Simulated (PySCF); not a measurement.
# [AcCl2]+ at several levels of theory

Computed with PySCF 2.14.0 (density fitting, no spin-orbit coupling) at the geometry relaxed with PBE0:

```xyz
3
[AcCl2]+ (singlet)
Ac    0.0000    0.0000   -0.5046
Cl    2.0993    0.0000    0.9820
Cl   -2.0993    0.0000    0.9820
```

```tsv
level	basis	state	HOMO (eV)	gap (eV)	charge on Ac1 (e)	population of f-type functions on Ac1 (core shells left out)	dipole about the centre of mass (D)	largest force component (eV/Å)
PBE0	Ac Stuttgart RSC 1997 with ECP60, Cl def2-SVP	singlet	-13.31	5.87	1.31	0.33	7.08	0.01
HF	the same	singlet	-16.23	10.99	1.60	0.27	8.35	0.84
PBE0	Ac Stuttgart RSC 1997 with ECP60, Cl def2-TZVP	singlet	-13.20	5.85	1.55	0.29	6.86	0.23
```

Charges are Mulliken's, which hang on the basis. The relaxation used the grid (50, 194), these runs (75, 302) or, all-electron (x2c bases, spin-free X2C Hamiltonian), (99, 590).

Task: What does M06-L with Ac Stuttgart RSC 1997 with ECP60, Cl def2-SVP give here?

Result: state singlet, HOMO (eV) -12.20, gap (eV) 4.80, charge on Ac1 (e) 1.46, population of f-type functions on Ac1 (core shells left out) 0.32, dipole about the centre of mass (D) 7.23, largest force component (eV/Å) 0.39. Time: 20 s on 2 threads of Intel(R) Xeon(R) Platinum 8259CL CPU @ 2.50GHz (Skylake/Cascade Lake) (shared host), from an already converged density.

In the first row's basis the gap widens with exact exchange: 4.8 eV for M06-L (none); 5.9 eV for PBE0 (a fixed share); 11.0 eV for Hartree–Fock (rising or full at long range).
